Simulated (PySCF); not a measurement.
A side-by-side comparison of computed properties.

First species: C4H10O2SSi.
SMILES: `O(C[C@H]1S[SiH2]OC1)C`

Second species: C₃H₁₀Cl₂OSi₂.
InChI=1S/C3H10Cl2OSi2/c1-6-8(3-5)7-2-4/h8H,2-3,7H2,1H3/t8-/m0/s1

Levels: PBE0/pcSseg-1 for HOMO energy, LUMO energy and HOMO–LUMO gap. Geometries: GFN2-xTB. Each species is one conformer at its optimised geometry, gas phase, non-relativistic unless stated. Electronic properties by PySCF.

Dipoles, sizes and rotational constants follow the conformer. The torsions of the flexible species, by atom-mapped SMILES:
- `[CH3:1][O:2][Si@H:3]([CH2:4][Cl:5])[SiH2:6][CH2:7][Cl:8]`: C1–O2–Si3–C4 71°, O2–Si3–C4–Cl5 -176°, O2–Si3–Si6–C7 -154°, Si3–Si6–C7–Cl8 60°

The conformers of `COC[C@@H]1CO[SiH2]S1` aren't listed.

Values for the first species:

* HOMO energy: -6.93 eV
* LUMO energy: -0.02 eV
* HOMO–LUMO gap: 6.91 eV

(1) Estimate the same properties for the second species, and the change in each.

## Answers

(1) 
```tsv
property	first	second	second less first
HOMO energy	-6.93 eV	-7.78 eV	-0.85 eV
LUMO energy	-0.02 eV	-0.78 eV	-0.76 eV
HOMO–LUMO gap	6.91 eV	7.00 eV	+0.09 eV
```

Of two timed runs behind this (PBE0/pcSseg-1 NMR shielding; inputs of 18 atoms), the shorter took 70 s of wall time and the longer 82 s, on one thread of Arm Neoverse N1. The hosts were shared, so the times are rough.
